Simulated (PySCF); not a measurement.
A PySCF script (with the pyscf-properties extension) for the NMR shieldings of SMILES C#CCP(C)C(C)C, C₇H₁₃P, on a GFN2-xTB geometry:

```python
import basis_set_exchange as bse
import numpy as np
from pyscf import gto, dft
from pyscf.prop import nmr

atoms = """
C     3.689797   -0.679916    1.414388
C     2.717922   -0.769413    0.720453
C     1.534687   -0.849053   -0.099326
P     0.057821   -0.165181    0.837411
C     0.655671    1.585475    0.920815
C    -1.116911   -0.000881   -0.624477
C    -1.573548   -1.381357   -1.086196
C    -2.323652    0.835659   -0.210992
H     4.549652   -0.615984    2.011427
H     1.336433   -1.896764   -0.342242
H     1.681449   -0.282926   -1.025832
H     1.596013    1.590520    1.470077
H     0.813776    2.003913   -0.073267
H    -0.063390    2.194535    1.464363
H    -0.591624    0.504083   -1.446639
H    -2.303805   -1.288230   -1.889255
H    -2.039314   -1.916844   -0.260675
H    -0.740578   -1.976014   -1.455384
H    -2.026467    1.840808    0.079562
H    -3.030625    0.914334   -1.036270
H    -2.832227    0.370180    0.631590
"""
names = dict.fromkeys(["C", "P", "H"], "pcSseg-1")
basis = {el: gto.basis.parse(bse.get_basis(n, elements=[el], fmt="nwchem")) for el, n in names.items()}
mol = gto.M(atom=atoms, basis=basis, charge=0, verbose=0)
mf = dft.RKS(mol, xc="PBE0")
mf.grids.level = 2
mf.grids.alignment = dft.numint.BLKSIZE   # the property module wants whole blocks of grid points
mf.conv_tol = 1e-9
mf.kernel()

calc = nmr.RKS(mf)   # GIAO
C = mf.mo_coeff
Co = C[:, mf.mo_occ > 0]
resp = mf.gen_response(singlet=True, hermi=2)
def vind(x):   # induced exchange potential for any number of trial vectors
    d = np.einsum("pi,xij,qj->xpq", C, 2 * x.reshape(-1, C.shape[1], Co.shape[1]), Co, optimize=True)
    return np.einsum("xpq,pi,qj->xij", resp(d - d.transpose(0, 2, 1)), C, Co, optimize=True).ravel()
mo1, _ = nmr.rhf.solve_mo1(calc, with_cphf=vind)
sigma = calc.kernel(mo1)
for i, s in enumerate(sigma):   # ppm
    w = np.linalg.eigvalsh((s + s.T) / 2)
    print("%2d %-2s iso %8.1f  s11 %8.1f  s22 %8.1f  s33 %8.1f" % (i, mol.atom_pure_symbol(i), w.mean(), *w))
```

Q: What does it print?

A: 
```
 0 C  iso    110.4  s11     37.4  s22     40.0  s33    253.7
 1 C  iso    101.1  s11      0.7  s22      7.5  s33    295.0
 2 C  iso    165.0  s11    150.3  s22    167.9  s33    176.8
 3 P  iso    356.2  s11    307.1  s22    350.7  s33    410.7
 4 C  iso    172.3  s11    160.1  s22    166.2  s33    190.6
 5 C  iso    146.6  s11    127.0  s22    149.6  s33    163.3
 6 C  iso    165.3  s11    152.4  s22    156.8  s33    186.8
 7 C  iso    165.2  s11    151.7  s22    157.2  s33    186.8
 8 H  iso     30.3  s11     24.7  s22     25.0  s33     41.1
 9 H  iso     29.0  s11     22.5  s22     30.0  s33     34.6
10 H  iso     29.8  s11     24.6  s22     30.6  s33     34.1
11 H  iso     29.9  s11     24.2  s22     29.0  s33     36.4
12 H  iso     31.0  s11     27.4  s22     28.9  s33     36.9
13 H  iso     30.4  s11     25.6  s22     28.2  s33     37.4
14 H  iso     30.7  s11     28.5  s22     29.5  s33     34.2
15 H  iso     30.6  s11     26.0  s22     27.7  s33     38.0
16 H  iso     30.8  s11     27.2  s22     28.7  s33     36.6
17 H  iso     30.6  s11     24.5  s22     30.7  s33     36.5
18 H  iso     30.5  s11     24.4  s22     30.6  s33     36.4
19 H  iso     30.6  s11     26.0  s22     27.6  s33     38.0
20 H  iso     30.9  s11     27.3  s22     28.7  s33     36.7
```

These numbers come from an equivalent density-fitted implementation of the same equations, which agrees with the script to about 0.01 ppm for H and up to a few tenths of a ppm for heavy atoms, so last digits may differ.

Size and cost of the density-fitted run: 208 basis functions, 39 s wall time on 1 thread of an Intel Xeon Platinum 8375C, shared host; peak memory 1 GiB.
